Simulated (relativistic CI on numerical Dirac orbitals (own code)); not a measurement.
## Hs XL: sensitivity of the levels to the model

Base calculation: Dirac-Coulomb-Breit CI, KLI orbitals optimised for each configuration, QED by a radiative potential, unscaled Slater integrals.

Configuration list (outside the closed core [Kr] 4d10 4f14): 5s²5p⁶5d, 5s²5p⁶5f, 5s²5p⁵5d², 5s²5p⁶5g, 5s²5p⁵5d5f, 5s²5p⁶6s, 5s5p⁶5d², 5s²5p⁶6p, 5s²5p⁵5d5g, 5s5p⁶5d5f, 5s²5p⁶6d, 5s²5p⁵5d6s, 5s5p⁶5d5g, 5s²5p⁶6f, 5s²5p⁵5d6p, 5s²5p⁶7s, 5s²5p⁶7p, 5s²5p⁶6g, 5s5p⁶5f6s, 5p⁶5d³, 5p⁵5d⁴, 5p⁵5d³5f, 5p⁶5d5f², 5p⁶5f³, 5p⁵5d²5f², 5p⁶5f²5g, 5p⁵5d5f³, 5p⁶5f²6s, 5s5p⁶5f², 5s5p⁵5f³. Double excitations out of closed p, d and f shells are left out; levels of such configurations are missing from the list, as are those of other unlisted configurations, and high levels can miss mixing partners. These lack a partner that the ground configuration has and come out too high: 5s²5p⁵5d5g, 5s²5p⁵5d6s, 5s²5p⁵5d6p, 5s²5p⁶6p, 5s²5p⁶6d.

The lowest level and the first level of each name with at least 55 % of one term (blank where a level has no safe partner in the second run):

```
            Level  Base (eV)  Shift (eV)
   5s²5p⁶5d ²D3/2      0.000       0.000
   5s²5p⁶5d ²D5/2     33.377      -0.003
 5s²5p⁵5d² ⁴D°1/2    151.586      -0.170
 5s²5p⁵5d² ⁴G°9/2    183.847      -0.165
5s²5p⁵5d² ²H°11/2    187.483      -0.167
 5s²5p⁵5d² ²G°9/2    194.176      -0.169
 5s²5p⁵5d² ²F°5/2    201.078      -0.170
 5s²5p⁵5d² ²P°1/2    210.722      -0.173
5s²5p⁵5d² ⁴G°11/2    217.015      -0.160
  5s²5p⁶5f ²F°5/2    237.803      -0.166
  5s²5p⁶5f ²F°7/2    247.477      -0.164
   5s²5p⁶6s ²S1/2    301.067      -0.314
  5s²5p⁶6p ²P°1/2    352.762      -0.345
 5s²5p⁵5d5f ⁴G5/2    371.108      -0.327
 5s²5p⁵5d5f ⁴D1/2    380.618      -0.328
5s²5p⁵5d5f ⁴I13/2    391.032      -0.324
```

At this charge energies of transitions that change n are usually good to better than 1 %, and those within a shell (Δn = 0) to a few per cent.

(1) One thing was changed in a second run, which moved the levels as shown. Which?
A. one mean potential for all configurations
B. Breit term removed
C. configuration mixing switched off
D. only the first 3 configurations
E. QED terms removed
F. valence Slater integrals scaled by 0.9

Results:

(1) A. One mean potential for all configurations. One potential for all configurations removes the relaxation of the orbitals, which moves whole configurations and changes the integrals a little.

LS names give the leading component of a level, which can be under half, so a name can repeat, a term be missing and a line seem to break the LS rules.

Of two timed runs behind this, the shorter took 13 s of wall time and the longer 15 s, on one thread of Arm Neoverse V1. The hosts were shared, so the times are rough.
